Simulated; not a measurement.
Species: AsF₃, charge 0, multiplicity 3: a planar excited triplet state (the ground state is a pyramidal closed-shell singlet). 
Structure (B3LYP-D3(BJ)/def2-TZVP minimum search):
```
As
F 1 1.7268
F 1 1.8030 2 101.27
F 1 1.8030 2 101.27 3 180.00
```
Charge 0, spin multiplicity 3.

**Question.** Give the harmonic wavenumbers at B3LYP-D3(BJ)/def2-TZVP (finite differences of forces, unscaled).

**Answer.** 120, 228, 252, 529, 533, 699 cm⁻¹. Zero-point energy 3.4 kcal/mol.

**Question.** From these and the geometry, give the ideal-gas thermochemistry at 298.15 K and 1 atm (rigid rotor, harmonic oscillator).

**Answer.** Point group C2v, rotational symmetry number 2. Rotational constants 8.638, 4.254, 2.85 GHz. S(trans) 40.54, S(rot) 24.15, S(vib) 8.19, S(elec, spin only) 2.18, S 75.1 cal/(mol K). H(298) - H(0) 3.76 kcal/mol; G - E(el) -15.2 kcal/mol.
